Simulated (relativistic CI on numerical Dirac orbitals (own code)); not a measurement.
## Calculated levels, Es⁷²⁺

Computed by Dirac-Coulomb-Breit CI, KLI orbitals optimised for each configuration, model QED (radiative potential, 1s self-energy scaled to tabulated hydrogen-like ionisation energies), unscaled Slater integrals (own radial code, finite nucleus).

Configurations in the expansion (outside the closed core [Ne]): 3s²3p⁶3d⁹, 3s²3p⁵3d¹⁰, 3s3p⁶3d¹⁰, 3s²3p⁶3d⁸4s, 3s²3p⁶3d⁸4p, 3s²3p⁴3d¹⁰4s, 3s²3p⁶3d⁸4d, 3s²3p⁵3d⁹4s, 3s²3p⁶3d⁸4f, 3s²3p⁴3d¹⁰4p, 3s²3p⁴3d¹⁰4d, 3s²3p⁶3d⁷4s², 3s²3p⁵3d⁹4p, 3s3p⁵3d¹⁰4s, 3s²3p⁶3d⁷4s4p, 3s²3p⁵3d⁹4d, 3s3p⁵3d¹⁰4p, 3s²3p⁶3d⁸5s, 3s²3p⁶3d⁷4s4d, 3s²3p⁵3d⁹4f, 3s²3p⁶3d⁷4p², 3s3p⁶3d⁹4s, 3s²3p⁵3d⁸4s², 3s3p⁵3d¹⁰4d, 3s²3p⁶3d⁸5p, 3s²3p⁶3d⁷4p4d, 3s²3p⁶3d⁸5d, 3p⁶3d¹⁰4s, 3s²3p⁵3d⁸4s4p, 3s3p⁶3d⁹4p, 3s²3p⁶3d⁸5f, 3s²3p⁶3d⁸5g, 3s²3p⁶3d⁷4d², 3p⁶3d¹⁰4p, 3s²3p⁵3d⁸4s4d, 3s²3p⁵3d⁸4p². Levels of other configurations are missing.

The lowest level is 3s²3p⁶3d⁹ ²D5/2, with 100 % of that term; Hund's rules for 3s²3p⁶3d⁹ give ²D with J = 5/2, in agreement.

```csv
No.,Configuration,Term,J,E (eV),%,Lifetime (s),jj configuration (%)
1,3s²3p⁶3d⁹,²D,5/2,0.00,100,,3d5/2^5 (100)
2,3s²3p⁶3d⁹,²D,3/2,267.98,100,6.28e-09,3d3/2^3 3d5/2^6 (100)
3,3s²3p⁵3d¹⁰,²P°,3/2,840.24,100,1.92e-13,3p3/2^3 (100)
4,3s²3p⁵3d¹⁰,²P°,1/2,2213.57,100,1.63e-14,3p1/2 3p3/2^4 (100)
5,3s3p⁶3d¹⁰,²S,1/2,2604.70,100,1.56e-14,3s (100)
6,3s²3p⁶3d⁸4s,⁴F,9/2,3212.95,83,1.17e-10,3d5/2^4 4s (100)
7,3s²3p⁶3d⁸4s,²F,7/2,3217.71,61,1.00e-11,3d5/2^4 4s (100)
8,3s²3p⁶3d⁸4s,²D,5/2,3227.72,48,3.02e-11,3d5/2^4 4s (100)
9,3s²3p⁶3d⁸4s,²D,3/2,3230.23,49,1.07e-11,3d5/2^4 4s (100)
10,3s²3p⁶3d⁸4s,²S,1/2,3259.90,56,8.70e-12,3d5/2^4 4s (100)
11,3s²3p⁶3d⁸4p,⁴D°,7/2,3376.21,45,8.33e-12,3d5/2^4 4p1/2 (100)
12,3s²3p⁶3d⁸4p,²G°,9/2,3378.14,41,1.11e-11,3d5/2^4 4p1/2 (100)
13,3s²3p⁶3d⁸4p,²P°,3/2,3390.30,30,1.12e-11,3d5/2^4 4p1/2 (100)
14,3s²3p⁶3d⁸4p,²F°,5/2,3391.35,39,1.07e-11,3d5/2^4 4p1/2 (100)
15,3s²3p⁶3d⁸4p,²P°,1/2,3422.06,66,7.39e-12,3d5/2^4 4p1/2 (100)
16,3s²3p⁶3d⁸4s,⁴F,7/2,3480.61,76,2.54e-11,3d3/2^3 3d5/2^5 4s (100)
17,3s²3p⁶3d⁸4s,⁴F,5/2,3482.06,63,1.81e-11,3d3/2^3 3d5/2^5 4s (100)
18,3s²3p⁶3d⁸4s,⁴P,5/2,3495.03,49,2.05e-11,3d3/2^3 3d5/2^5 4s (100)
19,3s²3p⁶3d⁸4s,⁴P,3/2,3496.42,28,1.87e-11,3d3/2^3 3d5/2^5 4s (100)
20,3s²3p⁶3d⁸4s,²G,9/2,3500.87,83,2.10e-11,3d3/2^3 3d5/2^5 4s (100)
21,3s²3p⁶3d⁸4s,²G,7/2,3502.27,82,1.52e-11,3d3/2^3 3d5/2^5 4s (100)
22,3s²3p⁶3d⁸4s,⁴P,3/2,3503.60,63,1.79e-11,3d3/2^3 3d5/2^5 4s (100)
23,3s²3p⁶3d⁸4s,²P,1/2,3506.74,67,9.10e-12,3d3/2^3 3d5/2^5 4s (100)
24,3s²3p⁶3d⁸4p,⁴G°,7/2,3643.51,54,2.71e-13,3d3/2^3 3d5/2^5 4p1/2 (100)
25,3s²3p⁶3d⁸4p,⁴F°,5/2,3645.01,38,5.60e-14,3d3/2^3 3d5/2^5 4p1/2 (100)
26,3s²3p⁶3d⁸4p,²D°,3/2,3657.66,26,1.39e-13,3d3/2^3 3d5/2^5 4p1/2 (100)
27,3s²3p⁶3d⁸4p,²D°,5/2,3659.85,28,4.24e-14,3d3/2^3 3d5/2^5 4p1/2 (100)
28,3s²3p⁶3d⁸4p,²H°,9/2,3663.02,62,1.12e-11,3d3/2^3 3d5/2^5 4p1/2 (100)
29,3s²3p⁶3d⁸4p,⁴P°,1/2,3664.50,52,1.13e-11,3d3/2^3 3d5/2^5 4p1/2 (100)
30,3s²3p⁶3d⁸4p,²F°,7/2,3667.15,53,2.52e-14,3d3/2^3 3d5/2^5 4p1/2 (100)
```

Energies count from the lowest computed level; ° marks odd parity; lifetimes are radiative, by E1, M1, E2, M2 decay to levels of this space only. Filled j subshells are mostly left out of the jj labels.

The mean weight of the leading LS term, summed over parents, in these 30 levels is 61 %, and that of the leading jj configuration (from the same eigenvectors) 100 %, so jj coupling describes them better and the LS labels are nominal.

At this charge energies of transitions that change n are usually good to better than 1 %, and those within a shell (Δn = 0) to a few per cent.

LS names give the leading component of a level, which can be under half, so a name can repeat, a term be missing and a line seem to break the LS rules.

Time and hardware: the run behind this took 6.3 s on one thread (processor not recorded).
